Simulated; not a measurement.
Results of a calculation; reference values are marked as such.
Exchange energies: the exact (Fock) value of the Kohn-Sham orbitals and density-functional approximations, as 100 (|E| - |E exact|)/|E exact|, negative where the magnitude is too small. Species: C2+ [He] 2s2; At2+ [Hg] 6p3. Level of theory: non-relativistic Kohn-Sham, exchange-only PBE, spin-polarised, spherical densities, point nucleus (a radial shooting solver on a logarithmic mesh with Libxc functionals). Every spin shell is full or empty, so the densities are truly spherical. Functionals are evaluated on that one density, not self-consistently.

| functional | C2+ | At2+ |
|---|---|---|
| exact (hartree) | -4.30142 | -379.722 |
| LDA | -12.83 | -3.73 |
| B88 | -0.14 | +0.03 |
| revPBE | +0.29 | -0.29 |
| PW86 | +0.76 | -0.44 |
| OPTX | 0.00 | +1.93 |
| AM05 | -10.12 | -3.55 |
| SOGGA | -5.40 | -1.79 |
| B86b | -0.07 | -0.04 |
| G96 | -0.14 | +0.44 |
| EV93 | +4.66 | -0.56 |
| TPSS | +0.51 | -0.47 |
| revTPSS | +0.30 | -0.93 |
| r2SCAN | -0.38 | -0.21 |
| MS2 | +0.58 | -0.70 |
| Tao-Mo | +0.67 | -0.86 |

Cost: of two timed runs behind this, the shorter needed 0.07 s of wall time and the longer 0.28 s, on one thread (processor not recorded).
